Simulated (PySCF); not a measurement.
**Highest orbital energy against ionisation energy along the noble gases**

Calculated with PySCF 2.14, no spin-orbit coupling. Each cell gives −ε(HOMO) / ΔSCF in eV; NIST values include spin-orbit coupling, (s) semi-empirical, (t) theoretical.

| species | UHF | LDA | PBE | PBE0 | r2SCAN | NIST (lowest levels) |
| --- | --- | --- | --- | --- | --- | --- |
| He⁺ (ANO-RCC-VTZP, spin-free X2C) | 54.404 / 54.404 | 41.083 / 52.817 | 42.028 / 54.236 | 45.158 / 54.316 | 43.190 / 54.409 | 54.418 (t) |
| Ne⁺ (ANO-RCC-VTZP, spin-free X2C) | 42.096 / 39.249 | 31.287 / 41.440 | 31.260 / 41.135 | 34.235 / 40.993 | 32.051 / 41.128 | 40.963 |
| Ar⁺ (ANO-RCC-VTZP, spin-free X2C) | 27.620 / 26.357 | 21.617 / 27.823 | 21.551 / 27.586 | 23.340 / 27.596 | 21.985 / 27.647 | 27.630 |
| Kr⁺ (ANO-RCC-VTZP, spin-free X2C) | 24.213 / 23.231 | 19.199 / 24.628 | 19.053 / 24.311 | 20.613 / 24.348 | 19.475 / 24.427 | 24.360 |
| Xe⁺ (ANO-RCC-VTZP, spin-free X2C) | 20.909 / 20.096 | 16.816 / 21.421 | 16.648 / 21.095 | 17.979 / 21.142 | 16.985 / 21.143 | 20.975 (s) |
| Rn⁺ (ANO-RCC-VTZP, spin-free X2C) | 19.611 / 18.857 | 15.865 / 20.198 | 15.649 / 19.843 | 16.896 / 19.880 | 15.961 / 19.826 | 18.99 ± 0.06 (t) |

How far is −ε(HOMO) from ΔSCF on average for each method, and why?

UHF 1.11 eV; LDA -7.08 eV; PBE -7.00 eV; PBE0 -5.01 eV; r2SCAN -6.49 eV. Hartree-Fock orbital energies lack relaxation and so exceed the ΔSCF value; semilocal functionals have convex E(N) from self-interaction, so their HOMO lies far too high; exact exchange moves hybrids part of the way back.
